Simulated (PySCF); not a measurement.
A mixed set of molecules.

All values: wB97X-D/def2-SVPD (PySCF) at PBE0-D3(BJ)/def2-SVP geometries, gas phase, one conformer each. Core orbitals are frozen in the response; Δα² is half the sum of the squared differences of the principal polarisabilities.

(1) Rank by polarisability anisotropy Δα, lowest first.
A. `[CH3:1][CH2:2][CH2:3][c:4]1[cH:5][n:6][cH:7][s:8]1` with C1–C2–C3–C4 -60°, C2–C3–C4–C5 118°
B. `CC(C)([C@@H]1C[C@@H]1F)C`
C. `[CH:1]#[C:2][C:3](=[CH2:4])[CH2:5][O:6][SiH3:7]` with C2–C3–C5–O6 180°, C3–C5–O6–Si7 173°
D. `[CH2:1]=[C:2]([CH2:3][F:4])[C@@H:5]([CH3:6])[CH2:7][CH3:8]` with C1–C2–C3–F4 -1°, C1–C2–C5–C6 114°, C2–C5–C7–C8 57°
E. `[CH3:1][C:2]#[C:3][CH2:4][N:5]([CH3:6])[CH:7]=[S:8]` with C3–C4–N5–C6 62°, C4–N5–C7–S8 -1°
F. `[CH2:1]=[CH:2][C:3]#[C:4][SiH2:5][O:6][CH3:7]` with C4–Si5–O6–C7 -56°

(2) Rank by vertical ionisation energy (ΔSCF), lowest first.
A. `C#CC(=C)CO[SiH3]`
B. `C=C(CF)[C@@H](C)CC`
C. `COC1=CC=C[SiH2]1`
D. `[Si@@H]1(CCCO1)C#C`
E. `CC(C)(C)[C@@H]1C[C@H]1F`
F. `C[C@@H]1[C@H](C)CC[C@@H]1F`

(3) Rank by dipole moment, lowest first.
A. `[CH2:1]=[C:2]([CH2:3][F:4])[C@@H:5]([CH3:6])[CH2:7][CH3:8]` with C1–C2–C3–F4 -1°, C1–C2–C5–C6 114°, C2–C5–C7–C8 57°
B. `[CH3:1][C:2]#[C:3][CH2:4][N:5]([CH3:6])[CH:7]=[S:8]` with C3–C4–N5–C6 62°, C4–N5–C7–S8 -1°
C. `CC(C)(C)[C@@H]1C[C@@H]1F`
D. `[CH2:1]=[CH:2][C:3]#[C:4][SiH2:5][O:6][CH3:7]` with C4–Si5–O6–C7 -56°
E. `[SiH3:1][CH2:2][c:3]1[cH:4][cH:5][cH:6][o:7]1` with Si1–C2–C3–C4 107°

## Answers

(1) B (1.41 Å³), D (2.10 Å³), A (4.77 Å³), C (6.68 Å³), E (8.26 Å³), F (10.01 Å³).

(2) C (7.92 eV), A (9.06 eV), B (9.31 eV), D (9.91 eV), E (10.03 eV), F (10.56 eV).

(3) E (0.77 D), C (1.60 D), D (1.95 D), A (2.16 D), B (5.24 D).

All values together:

| SMILES | formula | μ (D) | HOMO (eV) | LUMO (eV) | α (Å³) | Δα (Å³) | electrons | α per electron (Å³) | ΔSCF removal energy (eV) |
| --- | --- | --- | --- | --- | --- | --- | --- | --- | --- |
| C#CC(=C)CO[SiH3] | C5H8OSi | 0.81 | -8.86 | 0.93 | 13.61 | 6.68 | 60 | 0.227 | 9.06 |
| CC#CCN(C)C=S | C6H9NS | 5.24 | -7.94 | 0.82 | 15.90 | 8.26 | 68 | 0.234 | – |
| [SiH3]Cc1ccco1 | C5H8OSi | 0.77 | -8.07 | 1.87 | 13.11 | 5.46 | 60 | 0.218 | 8.22 |
| CCCc1cncs1 | C6H9NS | 2.18 | -8.84 | 0.94 | 13.80 | 4.77 | 68 | 0.203 | – |
| C=C(CF)[C@@H](C)CC | C7H13F | 2.16 | -9.15 | 2.05 | 12.80 | 2.10 | 64 | 0.200 | 9.31 |
| C#C[Si@H]1CCCO1 | C5H8OSi | 1.83 | -9.72 | 1.36 | 12.29 | 4.92 | 60 | 0.205 | 9.91 |
| CC(C)(C)[C@@H]1C[C@H]1F | C7H13F | 1.94 | -9.83 | 2.26 | 12.27 | 1.47 | 64 | 0.192 | 10.03 |
| C=CC#C[SiH2]OC | C5H8OSi | 1.95 | -9.02 | 0.32 | 14.21 | 10.01 | 60 | 0.237 | 9.19 |
| C[C@@H]1[C@H](C)CC[C@@H]1F | C7H13F | 1.81 | -10.41 | 2.22 | 12.01 | 1.49 | 64 | 0.188 | 10.56 |
| CC(C)(C)[C@@H]1C[C@@H]1F | C7H13F | 1.60 | -9.78 | 2.28 | 12.24 | 1.41 | 64 | 0.191 | 9.95 |
| COC1=CC=C[SiH2]1 | C5H8OSi | 1.68 | -7.83 | 0.55 | 13.18 | 5.72 | 60 | 0.220 | 7.92 |

Conformers: `[CH:1]#[C:2][C:3](=[CH2:4])[CH2:5][O:6][SiH3:7]` with C2–C3–C5–O6 180°, C3–C5–O6–Si7 173°; `[CH3:1][C:2]#[C:3][CH2:4][N:5]([CH3:6])[CH:7]=[S:8]` with C3–C4–N5–C6 62°, C4–N5–C7–S8 -1°; `[SiH3:1][CH2:2][c:3]1[cH:4][cH:5][cH:6][o:7]1` with Si1–C2–C3–C4 107°; `[CH3:1][CH2:2][CH2:3][c:4]1[cH:5][n:6][cH:7][s:8]1` with C1–C2–C3–C4 -60°, C2–C3–C4–C5 118°; `[CH2:1]=[C:2]([CH2:3][F:4])[C@@H:5]([CH3:6])[CH2:7][CH3:8]` with C1–C2–C3–F4 -1°, C1–C2–C5–C6 114°, C2–C5–C7–C8 57°; `[CH:1]#[C:2][Si@H:3]1[CH2:4][CH2:5][CH2:6][O:7]1` with C2–Si3–C4–C5 133°, Si3–C4–C5–C6 -33°, C4–C5–C6–O7 42°, C5–C6–O7–Si3 -29°; `[CH2:1]=[CH:2][C:3]#[C:4][SiH2:5][O:6][CH3:7]` with C4–Si5–O6–C7 -56°; `[CH3:1][C@@H:2]1[C@H:3]([CH3:4])[CH2:5][CH2:6][C@@H:7]1[F:8]` with C1–C2–C3–C4 -48°, C2–C3–C5–C6 36°, C3–C5–C6–C7 -18°, C5–C6–C7–F8 110°; `[CH3:1][O:2][C:3]1=[CH:4][CH:5]=[CH:6][SiH2:7]1` with C1–O2–C3–C4 0°.

A dash marks a removal energy that wasn't run or isn't settled.

Problem. By how much does the ΔSCF value exceed −ε(HOMO) over the species that have both?

Solution. By 0.09 to 0.20 eV, 0.16 eV on average, over 9 species.

Run times: 11 timed runs behind this (TDDFT wB97X-D/def2-SVPD; inputs of 15 to 21 atoms) needed 1.9 to 11 min of wall time each (median 3.5 min), on one thread of various AMD EPYC, Arm Neoverse and Intel Xeon processors (where recorded). Some hosts were shared with other jobs.
